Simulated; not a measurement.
Task: Np V, 89 electrons, occupied as [Rn] 5f3. Method: non-relativistic Kohn-Sham, Tao-Mo meta-GGA, spin-polarised, spherical densities, point nucleus; open shells are filled with parallel spins first (spin-orbit coupling, left out, can overturn this in heavy ions); meta-GGA in the generalised Kohn-Sham scheme; relativity is left out, which matters for an element this heavy; computed with a radial shooting solver on a logarithmic mesh with Libxc functionals. Some entries of the table are withheld. Estimate them.

| orbital | occ. | eigenvalue (eV) | r(max) (bohr) |
|---|---|---|---|
| 1s up | 1 | -102822.9 | 0.01079 |
| 1s down | 1 | -102822.9 | 0.01079 |
| 2s up | 1 | -17900.69 | 0.05838 |
| 2s down | 1 | -17900.67 | 0.05838 |
| 2p up | 3 | -17318.66 | 0.04520 |
| 2p down | 3 | -17318.65 | 0.04520 |
| 3s up | 1 | -4556.424 | 0.1577 |
| 3s down | 1 | -4555.963 | 0.1577 |
| 3p up | 3 | -4272.878 | 0.1477 |
| 3p down | 3 | -4272.460 | 0.1477 |
| 3d up | 5 | -3747.191 | 0.1151 |
| 3d down | 5 | -3746.888 | 0.1151 |
| 4s up | 1 | -1186.030 | 0.3434 |
| 4s down | 1 | -1185.906 | 0.3434 |
| 4p up | 3 | -1054.812 | 0.3401 |
| 4p down | 3 | -1054.662 | 0.3401 |
| 4d up | 5 | -811.3271 | 0.3274 |
| 4d down | 5 | -811.1096 | 0.3275 |
| 4f up | 7 | -474.0800 | 0.2774 |
| 4f down | 7 | -473.6958 | 0.2775 |
| 5s up | 1 | -290.9508 | 0.7054 |
| 5s down | 1 | -289.5064 | 0.7047 |
| 5p up | 3 | -239.9530 | 0.7266 |
| 5p down | 3 | -238.3271 | 0.7255 |
| 5d up | 5 | -150.8594 | (1) |
| 5d down | 5 | -148.8554 | (2) |
| 6s up | 1 | -73.2645 | 1.490 |
| 6s down | 1 | -71.8487 | 1.500 |
| 6p up | 3 | -58.0293 | 1.610 |
| 6p down | 3 | -56.9026 | 1.620 |
| 5f up | 3 | -49.4900 | 0.9460 |
| 5f down | 0 | -47.2241 | 0.9428 |

Result: 
(1) 5d up r(max) (bohr): 0.7786
(2) 5d down r(max) (bohr): 0.7764

Cost: the calculation behind this took 0.25 s of wall time on one thread of Intel Xeon Platinum 8375C. The host was shared with other jobs, which can slow a run.
